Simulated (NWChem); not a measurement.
System: C₄H₄O₂; SMILES O1C=C[C@H]1C=O

The following NWChem deck was run.

```
start job
memory heap 200 mb stack 900 mb global 1100 mb
geometry units angstroms noautoz
  O     -0.062034     2.355002     0.032748
  C     -0.268370     1.231175    -0.330782
  C     -0.070291     0.015269     0.540938
  C      1.095287    -0.829844     0.082670
  C      0.165729    -1.720580    -0.300389
  O     -0.955218    -1.050975     0.111009
  H     -0.587596     0.974660    -1.373841
  H     -0.182232     0.243250     1.611490
  H      2.174649    -0.717905     0.051237
  H      0.093760    -2.697895    -0.783270
end
basis spherical
  * library def2-tzvp
end
dft
  xc xpbe96 cpbe96
  iterations 150
  semidirect filesize 400000000
  mulliken
end
task dft energy
```

Output (shortened):

```
             Northwest Computational Chemistry Package (NWChem) 7.3.0
             --------------------------------------------------------

 C1  symmetry detected

                             Geometry "geometry" -> ""
                             -------------------------

 Output coordinates in angstroms (scale by  1.889725989 to convert to a.u.)

  No.       Tag          Charge          X              Y              Z
 ---- ---------------- ---------- -------------- -------------- --------------
    1 O                    8.0000     0.07692659     2.34477491     0.00411456
    2 C                    6.0000    -0.18444931     1.23003858    -0.35192096
    3 C                    6.0000    -0.04369530     0.01140606     0.52710210
    4 C                    6.0000     1.07853813    -0.89208921     0.07203502
    5 C                    6.0000     0.10605485    -1.73905256    -0.30366732
    6 O                    8.0000    -0.98021246    -1.01331205     0.10555804
    7 H                    1.0000    -0.51798266     0.98282203    -1.39274599
    8 H                    1.0000    -0.14214527     0.25120923     1.59639614
    9 H                    1.0000     2.16198861    -0.83283818     0.03790178
   10 H                    1.0000    -0.01426395    -2.71471320    -0.78022572

 Effective nuclear repulsion energy (a.u.)     216.8398021986

  pbe96 is a nonlocal functional; adding pw91lda local functional.

                                 NWChem DFT Module
                                 -----------------

 Summary of "ao basis" -> "ao basis" (spherical)
 ------------------------------------------------------------------------------
       Tag                 Description            Shells   Functions and Types
 ---------------- ------------------------------  ------  ---------------------
 O                         def2-tzvp                11       31   5s3p2d1f
 C                         def2-tzvp                11       31   5s3p2d1f
 H                         def2-tzvp                 4        6   3s1p

            General Information
            -------------------
          SCF calculation type: DFT
          Wavefunction type:  closed shell.
          No. of atoms     :    10
          No. of electrons :    44
           Alpha electrons :    22
            Beta electrons :    22
          Charge           :     0
          Spin multiplicity:     1
          Use of symmetry is: off; symmetry adaption is: off
          Maximum number of iterations: 150
          AO basis - number of functions:   210
                     number of shells:    82
          Convergence on energy requested:  1.00D-06
          Convergence on density requested:  1.00D-05
          Convergence on gradient requested:  5.00D-04

              XC Information
              --------------
          PerdewBurkeErnzerhof Exchange Functional  1.000
            Perdew 1991 LDA Correlation Functional  1.000 local
           PerdewBurkeErnz. Correlation Functional  1.000 non-local

             Grid Information
             ----------------
          Grid used for XC integration:  medium
          Radial quadrature: Mura-Knowles
          Angular quadrature: Lebedev.
          Tag              B.-S. Rad. Rad. Pts. Rad. Cut. Ang. Pts.
          ---              ---------- --------- --------- ---------
          O                   0.60       49          13.0       434
          C                   0.70       49          11.0       434
          H                   0.35       45          12.0       434
          Grid pruning is: on
          Number of quadrature shells:   474
          Spatial weights used:  Erf1

      Superposition of Atomic Density Guess
      -------------------------------------

 Sum of atomic energies:        -302.25316410

      Non-variational initial energy
      ------------------------------

 Total energy =    -305.610696
 1-e energy   =    -840.478265
 2-e energy   =     318.027767
 HOMO         =      -0.268178
 LUMO         =      -0.043847

------------------------------------------------------------
EAF file 0: "./job.aoints.0" size=1148715008 bytes
------------------------------------------------------------
               write      read    awrite     aread      wait
               -----      ----    ------     -----      ----
     calls:     2191         0         0         0         0
   data(b): 1.15e+09  0.00e+00  0.00e+00  0.00e+00
   time(s): 0.00e+00  0.00e+00  0.00e+00  0.00e+00  0.00e+00
rate(mb/s): 0.00e+00  0.00e+00
------------------------------------------------------------

     ---------------------------------------------
      Total Density - Mulliken Population Analysis
     ---------------------------------------------

    Atom       Charge   Shell Charges
 -----------   ------   -------------------------------------------------------
    1 O    8     8.72   0.79  1.18  0.61  0.96  0.29  2.01  2.09  0.77  0.00  0.02  0.00
    2 C    6     5.43   0.86  1.12  0.55  0.60  0.14  0.96  0.89  0.19  0.04  0.08  0.01
    3 C    6     5.77   0.86  1.12  0.53  0.65  0.04  1.06  1.16  0.20  0.03  0.12  0.01
    4 C    6     6.40   0.86  1.12  0.57  0.63  0.12  1.25  1.38  0.41  0.02  0.04  0.01
    5 C    6     5.73   0.86  1.12  0.56  0.56  0.11  1.05  1.06  0.29  0.03  0.07  0.01
    6 O    8     8.50   0.79  1.18  0.59  0.96  0.26  1.91  2.09  0.68  0.00  0.03  0.00
    7 H    1     0.91   0.24  0.47  0.19  0.02
    8 H    1     0.87   0.24  0.46  0.15  0.02
    9 H    1     0.82   0.23  0.44  0.12  0.02
   10 H    1     0.84   0.24  0.45  0.13  0.02

[...]
```

Level: PBE/def2-TZVP. Coordinates come from a PBE0/def2-SVP optimisation.
